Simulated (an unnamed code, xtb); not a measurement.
**F2HOSi2−: which of two structures lies lower**

Structure I is a singlet given by its coordinates and structure II is `F[Si-]1O[Si@@H]1F`, a singlet. Both are isolated ions in the gas phase, relaxed with PBE0-D3(BJ)/def2-SVPD.

I (Å):

```xyz
6

F    -0.0835    2.7908    0.4525
F    -0.0077   -1.7713   -0.2715
O    -1.2751    0.5600   -0.3548
Si   -0.5157   -0.5122    0.7661
Si    0.1003    1.5449   -0.7025
H     0.9025    0.4710    0.4340
```

Close contacts (Å): F1–Si5 1.71, F2–Si4 1.71, O3–Si4 1.73, O3–Si5 1.73, Si4–Si5 2.60, Si4–H6 1.76, Si5–H6 1.76.

II (Å):

```xyz
6

F    -3.9354    1.9002   -0.6553
F    -0.3357   -0.6442    1.2064
O    -1.3360    1.2718   -0.4768
Si   -2.8746    0.6037   -1.0078
Si   -1.6212    0.4276    0.9882
H    -1.3114    1.4173    2.0918
```

Task: Estimate which is lower in electronic energy at CCSD(T)/def2-SVPD + ΔMP2/def2-TZVPPD, and by roughly how much.

Result: The CCSD(T)/def2-SVPD + ΔMP2/def2-TZVPPD calculation puts structure I lower, by 0.266 eV.

The same difference at several levels:

```tsv
level	geometry	E(II) − E(I) (eV)	departure from the last row (eV)	job, with rough time for the two
PBE0-D3(BJ)/def2-SVPD	PBE0-D3(BJ)/def2-SVPD	+0.272	+0.006	optimisation, 54 s
HF/def2-SVPD	PBE0-D3(BJ)/def2-SVPD	+0.297	+0.031	part of the CCSD(T) run
MP2/def2-SVPD	PBE0-D3(BJ)/def2-SVPD	+0.280	+0.014	part of the CCSD(T) run
CCSD(T)/def2-SVPD	PBE0-D3(BJ)/def2-SVPD	+0.322	+0.056	single point
CCSD(T)/def2-SVPD + ΔMP2/def2-TZVPPD	PBE0-D3(BJ)/def2-SVPD	+0.266		single point, 32 s
```

None of the levels shown reverses the order. The largest departure from CCSD(T)/def2-SVPD + ΔMP2/def2-TZVPPD is that of CCSD(T)/def2-SVPD, 0.056 eV. Levels run at GFN2-xTB geometries aren't shown. The last row adds to CCSD(T) the change of the MP2 difference between the two basis sets, here −0.056 eV.

With harmonic frequencies from PBE0-D3(BJ)/def2-SVPD (ideal gas, rigid rotor, one conformer each, 298.15 K, 1 atm): the zero-point term adds +0.011 eV; ΔH is +0.284 and ΔG +0.254 eV.

The correlated steps freeze 13 core orbitals. Programs: unnamed code; the last row on 2 threads of Intel(R) Xeon(R) 6975P-C (Granite Rapids) on a shared host.

Hardware: 14 timed runs behind this (inputs of 6 atoms), on 2 threads of Intel Xeon 6975P-C (Granite Rapids). The machines were shared, and the unnamed code was a development build.
